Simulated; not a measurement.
Reaction (redistribution): `BNCO` + `Cl[Si](Cl)(Cl)I` → `OCNBCl` + `Cl[SiH](Cl)I`

Gas-phase electronic energies from the program, PBE0-D4/def2-TZVP geometries. CCSD(T)/CBS adds triple-zeta CCSD(T) − MP2 to the extrapolated MP2 energy (def2 sets, frozen cores). DFT in def2-TZVPP. Elements past krypton have def2 core potentials. For I outer-core shells are correlated without core-valence functions, which leaves a few kJ/mol of doubt a bond. Each species was taken in one conformer, which may not be the lowest.

```
             level  ΔE (kJ/mol)  difference from CCSD(T)/CBS
            PBE-D4         10.0                         -1.5
         r2SCAN-D4          9.5                         -2.0
           PBE0-D4          9.9                         -1.6
           ωB97M-V         12.4                          0.9
            B2PLYP          8.3                         -3.2
               PBE          6.6                         -4.9
              PBE0          6.9                         -4.6
     HF/def2-TZVPP          2.9                         -8.6
SCS-MP2/def2-QZVPP         12.2                          0.7
    CCSD/CBS(def2)         10.6                         -0.9
       CCSD(T)/CBS         11.5                            0
```

Largest T1 diagnostic among the species: 0.012.

In def2-TZVPP, CCSD(T) changes the Hartree–Fock value by +4.2 kJ/mol (the triples alone add +0.9 kJ/mol) and MP2 changes it by +8.9 kJ/mol. The D4 term adds +5.9 kJ/mol with B3LYP and +3.0 kJ/mol with PBE0; it sums over pairs of atoms, weighted by their polarisabilities, and B3LYP, whose exchange is more repulsive, gets the larger term.

B3LYP here is the variant with VWN-RPA as its local correlation; programs differ in this.

CCSD(T)/CBS has its own doubt, a few kJ/mol and more with outer-core shells, so smaller differences from it don't rank the levels.

Wall-clock times of runs on species here (5 to 10 atoms): PBE-D4/def2-TZVPP single point (4 runs), 0.85 to 3 s each; r2SCAN-D4/def2-TZVPP single point (4 runs), 1.6 to 5.5 s each; B97M-V/def2-TZVPP single point (3 runs), 2.3 to 9.5 s each; MP2/def2-QZVPP single point (4 runs), 4.5 to 22 s each; PBE0-D4/def2-TZVP relaxation (4 runs), 9 to 34 s each; PBE0-D4/def2-TZVP vibrational analysis (3 runs), 22 s to 1.9 min each. They ran on 2 to 4 threads of various AMD EPYC and Arm Neoverse processors (where recorded). Some hosts were shared with other jobs. The program was a development build.
